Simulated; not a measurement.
The gradient vanishes at this geometry of TiI4 (point group Td).

```xyz
5

Ti     0.0000     0.0000     0.0000
I      0.0000     0.0000     2.5541
I      2.4080     0.0000    -0.8513
I     -1.2040     2.0854    -0.8514
I     -1.2040    -2.0854    -0.8514
```
Charge 0, spin multiplicity 1.

### Question
Is this stationary point a minimum or a saddle point for PBE/def2-TZVP with def2 ECPs, restricted? Give the evidence from the Hessian.

### Answer
Minimum. Modes (cm⁻¹): 47, 47, 61, 61, 61, 155, 316, 316, 316.
